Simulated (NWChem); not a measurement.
# BH4SCl; SMILES of its parts BCl.S

```xyz
7

B      0.9567     0.1633     0.0000
H      1.5778     0.0106    -1.0309
H      1.5778     0.0106     1.0309
Cl    -0.2108     1.5643     0.0000
S     -0.1427    -1.5547     0.0000
H     -1.0366    -1.2781     0.9786
H     -1.0366    -1.2781    -0.9786
```
Atoms are numbered in this order, from 1.

All runs: NWChem. Geometry: optimised at PBE0/def2-SVP.

Q: Taking PBE/pcseg-2 as the yardstick, which of these has the fewest basis functions while keeping “highest occupied level (eV)” within 0.1 eV of it: PBE/pcseg-1; PBE/def2-SVP; PBE/STO-3G; PBE/aug-pcseg-1?

A: PBE/pcseg-1.
| level | basis functions | highest occupied level (eV) |
|---|---|---|
| PBE/STO-3G | 27 | -3.70 |
| PBE/pcseg-1 | 70 | -6.40 |
| PBE/def2-SVP | 70 | -6.04 |
| PBE/aug-pcseg-1 | 113 | -6.41 |
| PBE/pcseg-2 | 154 | -6.40 |

The yardstick is one finite set, not the basis-set limit.
